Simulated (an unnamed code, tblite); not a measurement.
Two members of one family (Series TiCl3X), computed with the unnamed code in the gas phase. The two geometries come from different levels. Binding counts from free atoms in the multiplicity of their measured ground term, without zero-point energy. Singlets are spin-restricted. Names give formal oxidation states. A dash marks a value that wasn't run or was left out as unsound. The structures are stationary points that may keep the symmetry of their start.

First: Ti(NMeEt)Cl3 (singlet, charge 0, PBE0-D4/def2-SVP geometry).

```xyz
16

Ti   -1.2233    1.4409   -0.7897
N     0.1205    0.4369   -0.0975
C     1.2340    0.2810   -1.0052
C     0.2018   -0.2562    1.1758
C    -0.0807   -1.7467    1.0658
H     2.1664    0.6569   -0.5460
H     1.3752   -0.7732   -1.2992
H     1.0678    0.8581   -1.9295
H     1.2083   -0.0818    1.5998
H    -0.5173    0.2089    1.8661
H     0.0026   -2.2216    2.0557
H    -1.0991   -1.9187    0.6871
H     0.6273   -2.2537    0.3927
Cl   -1.8774    0.4368   -2.6328
Cl   -0.3951    3.4243   -1.2528
Cl   -2.8112    1.5082    0.7095
```

```
              level  HOMO (eV)  LUMO (eV)  gap (eV)  binding per atom (eV)
   PBE-D4/def2-TZVP      -6.33      -3.75      2.58                      –
r2SCAN-D4/def2-TZVP      -6.60      -3.71      2.88                      –
     B3LYP-D4/6-31G      -7.46      -3.20      4.26                   3.89
   PBE0-D4/def2-SVP      -7.55      -2.80      4.75                   4.03
  PBE0-D4/def2-TZVP      -7.61      -2.81      4.80                   3.99
```

Metal–donor distances: 1 × N 1.81 Å, 3 × Cl 2.19 to 2.20 Å. The relaxed triplet lies at 1.49 eV (PBE0-D4/def2-TZVP) to 2.44 eV (LDA (SPW92)/def2-TZVP) from the singlet.

Second: Ti(OtBu)Cl3 (singlet, charge 0, PBE-D4/def2-SVP geometry).

```csv
atom,x (Å),y (Å),z (Å)
Ti1,-0.2955,0.1695,-2.5375
O2,-0.3175,0.4472,-0.8270
C3,0.0008,0.0740,0.5334
C4,1.3349,-0.6814,0.4988
C5,0.1031,1.3755,1.3332
C6,-1.1445,-0.8166,1.0271
H7,1.6399,-0.9660,1.5262
H8,1.2433,-1.6034,-0.1091
H9,2.1299,-0.0492,0.0568
H10,0.9041,2.0224,0.9248
H11,0.3386,1.1514,2.3923
H12,-0.8531,1.9346,1.2973
H13,-1.2515,-1.7029,0.3711
H14,-2.1015,-0.2585,1.0250
H15,-0.9403,-1.1612,2.0595
Cl16,-1.8153,1.4254,-3.5143
Cl17,-0.7121,-1.9789,-2.8016
Cl18,1.7367,0.6182,-3.2561
```

Problem. Estimate how these quantities change from the first to the second (second minus first).

Solution. 
```json
{"level": "PBE-D4/def2-TZVP", "Δ HOMO (eV)": "-1.16", "Δ LUMO (eV)": "-0.03", "Δ gap (eV)": "1.13", "Δ binding per atom (eV)": "–"}
{"level": "r2SCAN-D4/def2-TZVP", "Δ HOMO (eV)": "-1.25", "Δ LUMO (eV)": "-0.09", "Δ gap (eV)": "1.16", "Δ binding per atom (eV)": "–"}
{"level": "B3LYP-D4/6-31G", "Δ HOMO (eV)": "-1.25", "Δ LUMO (eV)": "-0.19", "Δ gap (eV)": "1.06", "Δ binding per atom (eV)": "0.17"}
{"level": "PBE0-D4/def2-SVP", "Δ HOMO (eV)": "-1.26", "Δ LUMO (eV)": "-0.20", "Δ gap (eV)": "1.06", "Δ binding per atom (eV)": "0.17"}
{"level": "PBE0-D4/def2-TZVP", "Δ HOMO (eV)": "-1.29", "Δ LUMO (eV)": "-0.17", "Δ gap (eV)": "1.13", "Δ binding per atom (eV)": "0.16"}
```

Metal–donor distances: 1 × O 1.73 Å, 3 × Cl 2.20 Å.

Time and hardware: B3LYP-D4/6-31G single point in the unnamed code (2 runs, 16 to 18 atoms), 3.8 to 7 s each on 2 to 4 threads; PBE-D4/def2-TZVP single point in the unnamed code (6 runs, 16 to 18 atoms), 8 to 18 s each on 2 to 4 threads, plus one NVIDIA H100 GPU for 3 of the runs; PBE0-D4/def2-SVP single point in the unnamed code (3 runs, 16 to 18 atoms), 6 to 25 s each on 2 to 4 threads; r2SCAN-D4/def2-TZVP single point in the unnamed code (5 runs, 16 to 18 atoms), 8 to 40 s each on 2 to 4 threads, plus one NVIDIA H100 GPU for 2 of the runs; PBE-D4/def2-SVP relaxation in the unnamed code (18 atoms), 20 s on one NVIDIA H100 GPU, with 2 threads; PBE0-D4/def2-SVP relaxation in the unnamed code (16 atoms), 84 s on 4 threads. Each time covers all that its run computed. The hosts and some GPUs were shared, and the unnamed code was a development build.
